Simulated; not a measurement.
The numbers below are computed, except where a source is named.
All-electron atom: Cr3+ in [Ar] 3d3. Level of theory: non-relativistic Kohn-Sham, LDA (Slater exchange, Perdew-Wang correlation), spin-polarised, spherical densities, point nucleus; open shells are filled with parallel spins first (a radial shooting solver on a logarithmic mesh with Libxc functionals).

X-ray form factor f0, the Fourier transform of the density (f0(0) = 21):

| sin(theta)/lambda (1/angstrom) | f0 (electrons) |
|---|---|
| 0.05 | 20.758 |
| 0.1 | 20.066 |
| 0.15 | 19.010 |
| 0.2 | 17.712 |
| 0.25 | 16.293 |
| 0.3 | 14.863 |
| 0.4 | 12.261 |
| 0.5 | 10.230 |
| 0.6 | 8.784 |
| 0.8 | 7.100 |
| 1 | 6.134 |
| 1.25 | 5.134 |
| 1.5 | 4.187 |
| 2 | 2.699 |

The run behind this took 0.15 s (wall time) on one thread (processor not recorded).
